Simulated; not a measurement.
C2H9ClInNO2 (SMILES CNC.[OH][In]([OH])[Cl]), singlet, at the geometry of the source list (all electrons, no relativity); CASSCF(2,3)/STO-3G.

The input:
Input:
```yaml
crystal:
  periodic: [false, false, false]
  atoms:
    - {symbol: In, position_ang: [1.11510000, -0.21620000, -1.18860000]}
    - {symbol: Cl, position_ang: [2.91340000, 1.15700000, -0.76080000]}
    - {symbol: O, position_ang: [1.43570000, -2.11780000, -0.87050000]}
    - {symbol: H, position_ang: [2.35380000, -2.29080000, -0.67290000]}
    - {symbol: O, position_ang: [-0.15350000, 0.34300000, -2.57830000]}
    - {symbol: H, position_ang: [0.18710000, 0.32240000, -3.46920000]}
    - {symbol: C, position_ang: [-0.53600000, 1.47260000, 0.95550000]}
    - {symbol: N, position_ang: [-0.61800000, 0.19100000, 0.27210000]}
    - {symbol: C, position_ang: [-0.91430000, -0.91240000, 1.17200000]}
    - {symbol: H, position_ang: [-1.45170000, 1.69190000, 1.51820000]}
    - {symbol: H, position_ang: [0.31140000, 1.45780000, 1.64410000]}
    - {symbol: H, position_ang: [-0.36760000, 2.25810000, 0.21800000]}
    - {symbol: H, position_ang: [-1.34810000, 0.24410000, -0.43690000]}
    - {symbol: H, position_ang: [-1.85270000, -0.75180000, 1.71690000]}
    - {symbol: H, position_ang: [-0.09660000, -1.01600000, 1.88930000]}
    - {symbol: H, position_ang: [-0.97790000, -1.83290000, 0.59120000]}
basis:
  gaussian:
    orbitals: STO-3G
hamiltonian:
  xc: hf
magnetization: {spin_polarized: false}
correlation: {active_space: {window: {electrons: 2, orbitals: 3}}}
```

It wrote (shortened):

```
Functional definition: HF
957 factors; integrals over basis functions are off by at most 7.9e-5 eV
mean field evaluation 1: about -174667.0833 eV, gradient 3.4e1 eV
mean field evaluation 2: about -174667.3524 eV, gradient 3.4e1 eV
mean field evaluation 4: about -174672.0026 eV, gradient 2.0e0 eV
mean field evaluation 8: about -174672.0204 eV, gradient 5.9e-5 eV
mean field -174672.02040476 eV, -6419.0783529271 hartree, gradient 4.6e-6 eV, S^2 0.000000; 0 other end points of the search recorded, 0 dependent functions left out
reference -174672.02040476 eV, -6419.0783529271 hartree; 55, 55 occupied and 15, 15 virtual orbitals, 957 factors
state -174672.57479501 eV, -6419.0987263931 hartree
2 active orbitals were swapped for others, from the solution at -174672.41016902 eV, -6419.0926764996 hartree to that at -174672.57479501 eV, -6419.0987263931 hartree; typed "places" are swapped only where nearly empty or full, and so, without "given_window_search", are "orbital_numbers", "shells" and a window whose orbitals a file names under [Active]
Total energy: -174672.57479501 eV, -6419.0987263931 hartree
```
